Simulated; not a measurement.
## Relaxing a trial structure of CH2SSiSn

The starting geometry of this gas-phase singlet was optimised with GFN2-xTB.

| atom | x (Å) | y (Å) | z (Å) |
| --- | --- | --- | --- |
| C | -2.2934 | 2.5073 | -1.0707 |
| S | -2.1487 | -0.1377 | 1.1713 |
| Si | -1.7218 | 1.0128 | -1.8168 |
| Sn | -3.0140 | 2.1798 | 0.9429 |
| H | -2.4087 | 3.4588 | -1.5736 |
| H | -2.6284 | -0.3808 | 2.3799 |

Problem. Predict what becomes of its bonds when it is optimised with PBE0-D3(BJ)/def2-SVP.

Solution. A new bond forms, giving a structure given below by its coordinates. Contacts that close: S2–Si3 (3.23 → 2.39 Å).

The energy falls by 0.56 eV over 19 steps:

| step | E − E(last) (eV) |
| --- | --- |
| 1 | 0.562 |
| 3 | 0.449 |
| 5 | 0.413 |
| 7 | 0.387 |
| 9 | 0.361 |
| 11 | 0.189 |
| 13 | 0.070 |
| 15 | 0.004 |
| 17 | 0.000 |
| 19 | 0.000 |

Final geometry (Å):

```json
{"atom": "C", "x (Å)": "-2.2175", "y (Å)": "2.4488", "z (Å)": "-0.8324"}
{"atom": "S", "x (Å)": "-1.7813", "y (Å)": "0.3571", "z (Å)": "1.1878"}
{"atom": "Si", "x (Å)": "-2.0917", "y (Å)": "0.6915", "z (Å)": "-1.1597"}
{"atom": "Sn", "x (Å)": "-3.2314", "y (Å)": "2.5915", "z (Å)": "0.9810"}
{"atom": "H", "x (Å)": "-2.2605", "y (Å)": "3.2088", "z (Å)": "-1.6254"}
{"atom": "H", "x (Å)": "-2.6326", "y (Å)": "-0.6575", "z (Å)": "1.4815"}
```

Frequencies at the end are all real (lowest 162 cm⁻¹). Atoms past krypton carry core potentials, without spin–orbit terms. Run with an electronic-structure code, 2.9 min on 1 thread of Intel(R) Xeon(R) Processor @ 2.50GHz (Skylake/Cascade Lake), on a shared host.
